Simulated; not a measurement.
`OB([SiH3])OCF` + `C#C[SiH2]S` → `C#C[SiH2]S[SiH3]` + `OBOCF`  (cleavage of the Si–B bond)

Computed with an electronic-structure code on PBE0-D4/def2-TZVP structures; ΔE is electronic, products minus reactants. CCSD(T)/CBS is the MP2 limit (def2-TZVPP, def2-QZVPP) plus CCSD(T) − MP2 in def2-TZVPP, frozen cores. Functionals use def2-TZVPP. B3LYP here is the variant with VWN-RPA as its local correlation; programs differ in this. One conformer a species, not always the lowest.

`OB([SiH3])OCF`:

Cartesian coordinates in Å:
```
O -0.467 0.010 -1.558
B -0.002 0.297 -0.319
Si 0.421 2.214 0.196
O 0.203 -0.666 0.650
C -0.252 -1.958 0.531
F 0.246 -2.557 -0.614
H -0.516 -0.932 -1.761
H -0.432 2.638 1.341
H 1.842 2.329 0.630
H 0.194 3.154 -0.934
H 0.108 -2.534 1.384
H -1.345 -1.995 0.454
```

`C#C[SiH2]S`:

```xyz
8

C     0.293   -0.436    2.300
C     0.178   -0.366    1.102
Si    0.002   -0.254   -0.704
S    -0.514    1.777   -1.111
H     0.396   -0.497    3.360
H    -1.060   -1.184   -1.157
H     1.283   -0.627   -1.351
H    -0.578    1.587   -2.440
```

`C#C[SiH2]S[SiH3]`:

```xyz
11

C    -1.148   -0.268    2.221
C    -0.111   -0.260    1.605
Si    1.423   -0.232    0.624
S     1.074   -0.965   -1.346
Si   -0.602    0.279   -1.826
H    -2.062   -0.278    2.770
H     1.919    1.164    0.588
H     2.432   -1.128    1.234
H    -1.866   -0.291   -1.301
H    -0.659    0.342   -3.307
H    -0.400    1.638   -1.263
```

`OBOCF`:

Cartesian coordinates in Å:
```
O 1.090 2.004 -0.201
B 0.519 0.814 -0.479
O 0.085 0.022 0.552
C -0.588 -1.155 0.296
F -1.936 -0.914 0.273
H 1.109 2.196 0.742
H 0.420 0.461 -1.617
H -0.388 -1.853 1.111
H -0.311 -1.575 -0.676
```

Task: Is it downhill or uphill in electronic energy at CCSD(T)/CBS, and by how much? (An estimate is asked.)

Result: The calculation gave: Downhill: ΔE = -23.2 kcal/mol.

Task: What do these levels give: PBE-D4, r2SCAN-D4, PBE0-D4, ωB97X-V, ωB97M-V, PBE, B3LYP, HF/def2-TZVPP, MP2/def2-TZVPP, SCS-MP2/def2-TZVPP, CCSD/def2-TZVPP, HF/def2-QZVPP? (Best estimate.)

Result: Computed: PBE-D4 -21.2, r2SCAN-D4 -22.7, PBE0-D4 -22.6, ωB97X-V -22.1, ωB97M-V -23.3, PBE -20.4, B3LYP -21.2, HF/def2-TZVPP -24.1, MP2/def2-TZVPP -25.3, SCS-MP2/def2-TZVPP -24.4, CCSD/def2-TZVPP -22.2, HF/def2-QZVPP -24.3 kcal/mol.

Largest T1 diagnostic among the species: 0.013.

The D4 term adds −1.3 kcal/mol with B3LYP and −0.7 kcal/mol with PBE0; it sums over pairs of atoms, weighted by their polarisabilities, and B3LYP, whose exchange is more repulsive, gets the larger term. From PBE to PBE0 (25 % exact exchange), in def2-TZVPP and without D4, ΔE moves by −1.4 kcal/mol.

Wall-clock times of runs on species here (8 to 12 atoms): PBE-D4/def2-TZVPP single point (4 runs), 2.4 to 3.1 s each on 2 to 4 threads; r2SCAN-D4/def2-TZVPP single point (4 runs), 4.5 to 6.5 s each on 2 to 4 threads; B97M-V/def2-TZVPP single point (2 runs), 9.5 to 12 s each on 2 threads; wB97M-V/def2-TZVPP single point (4 runs), 9.5 to 13 s each on 2 to 4 threads; PBE0-D4/def2-TZVP relaxation (4 runs), 22 s to 1.9 min each on 2 to 4 threads; PBE0-D4/def2-TZVP vibrational analysis (2 runs), 1.8 to 2 min each on 2 threads. They ran on various Arm Neoverse and Intel Xeon processors. The hosts were shared, so the times are rough. The program was a development build.
